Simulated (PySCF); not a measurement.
Precursor series W NH2-CH3. All species are isolated molecules in the gas phase. One relaxed conformer stands for each flexible species; it need not be the lowest. In the def2 sets, heavy atoms carry core potentials. All members: neutral, multiplicity 1. Level: B3LYP-D3(BJ)/def2-TZVP // r2SCAN-D4/def2-SVP (PySCF), beside PBE-D3(BJ)/def2-TZVP // r2SCAN-D4/def2-SVP (PySCF) at the same geometries. B3LYP has the VWN-RPA correlation part, as in Gaussian.  Orbital energies are measured against the vacuum level.

```
species          LUMO, PBE (eV)  LUMO, B3LYP-D3(BJ) (eV)
---------------  --------------  -----------------------
[W(NH2)(CH3)5]            -3.14                    -2.48
[W(CH3)6]                 -2.93                    -2.25
[W(NH2)3(CH3)3]           -2.76                    -2.15
[W(NH2)2(CH3)4]           -2.55                    -1.90
[W(NH2)4(CH3)2]           -2.26                    -1.70
[W(NH2)5(CH3)]            -2.14                 withheld
[W(NH2)6]                 -1.75                    -1.29
```

### Question
Fit y = a + b·x, y being the LUMO at the first level, to the 6 complete rows by least squares, with x = the PBE value in eV. Give a, b and the rms residual, and predict the withheld value.

### Answer
Means of the 6 rows: x̄ = -2.565, ȳ = -1.9617 eV. Σ(x − x̄)² = 1.2594 and Σ(x − x̄)(y − ȳ) = 1.0682, so b = 0.848 and a = ȳ − b·x̄ = 0.213 eV. The rms residual is 0.028 eV. At x = -2.14 the line gives -1.60 eV. The run for [W(NH2)5(CH3)] gave -1.61 eV, so the line is off by 0.01 eV, within twice the rms residual.

Codes: PySCF.
